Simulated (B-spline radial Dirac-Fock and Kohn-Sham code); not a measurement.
**Photoemission from At at 1000 eV, detector at θ = 90°, φ = 0°**

System: neutral astatine in the configuration [Xe] 4f14 5d10 6s2 6p5. These are calculated numbers from a radial atomic solver; the model is Dirac-Hartree-Slater photoionisation with a Latter tail; cross sections with all multipoles, angular parameters from the dipole term and its interference with E2. Thresholds are tabulated edges, those marked * orbital energies of the model. For linearly polarised light dσ/dΩ = σ/(4π) [1 + β P₂(cos θ) + (δ + γ cos²θ) sin θ cos φ], with θ from the polarisation vector and φ the angle between the beam and the projection of the electron momentum on the plane normal to the polarisation. The dipole factor is 1 + βP₂ and the non-dipole term is the rest of the bracket. Open shells are filled statistically over j.

Input file task.json (cfg lists n, l and occupation; rrms is the nuclear radius in fm):

```json
{"items": [{
  "Z": 85,
  "q": 0,
  "cfg": [[1, 0, 2], [2, 0, 2], [2, 1, 6], [3, 0, 2], [3, 1, 6], [3, 2, 10], [4, 0, 2], [4, 1, 6], [4, 2, 10], [4, 3, 14], [5, 0, 2], [5, 1, 6], [5, 2, 10], [6, 0, 2], [6, 1, 5]],
  "A": 210,
  "rrms": 5.5391,
  "do": "xps",
  "hv": [58.1, 60, 84.6, 89.1, 100, 104.0, 122.0, 150, 164.0, 180.0, 325.0, 368.0, 378.0, 383.0, 400, 561.0, 607.0, 800.0, 985.0, 1000, 1150.0, 1253.6, 1270.0, 1400.0, 2000, 2200.0, 3800.0, 5414.7, 6400.0, 10700.0],
  "edges": {"K": 95730.0, "L1": 17493.0, "L2": 16785.0, "L3": 14214.0, "M1": 4317.0, "M2": 4008.0, "M3": 3426.0, "M4": 2909.0, "M5": 2787.0, "N1": 1042.0, "N2": 886.0, "N3": 740.0, "N4": 533.0, "N5": 507.0, "N6": 210.0, "N7": 210.0, "O1": 195.0, "O2": 148.0, "O3": 115.0}
}]}
```

Command: `python xray2_run.py task.json out`

```csv
subshell,threshold (eV),σ (kb),β,γ,δ,dipole factor,non-dipole term,dσ/dΩ (kb/sr)
4p1/2,886.0,32.7,-0.09,-0.29,0.194,1.044,+0.194,3.22
4p3/2,740.0,147,0.54,0.13,0.108,0.731,+0.108,9.81
4d3/2,533.0,208,0.38,0.18,0.091,0.812,+0.091,14.9
4d5/2,507.0,326,0.68,0.22,0.066,0.661,+0.066,18.9
4f5/2,210.0,501,0.85,0.02,0.044,0.577,+0.044,24.7
4f7/2,210.0,659,0.86,0.02,0.045,0.568,+0.045,32.1
5s,195.0,14.5,1.74,0.56,0.001,0.129,+0.001,0.150
5p1/2,148.0,12.4,1.28,0.50,0.011,0.359,+0.011,0.365
5p3/2,115.0,38.9,1.25,0.32,0.011,0.374,+0.011,1.19
5d3/2,48.54*,36.1,0.94,0.13,0.003,0.529,+0.003,1.53
5d5/2,44.33*,53.6,1.15,0.10,0.003,0.423,+0.003,1.82
6s,22.51*,2.52,1.77,0.52,0.000,0.117,0.000,0.0235
6p1/2,11.51*,1.32,1.37,0.48,0.003,0.315,+0.003,0.0333
6p3/2,8.17*,3.34,1.31,0.31,0.005,0.344,+0.005,0.0928
```
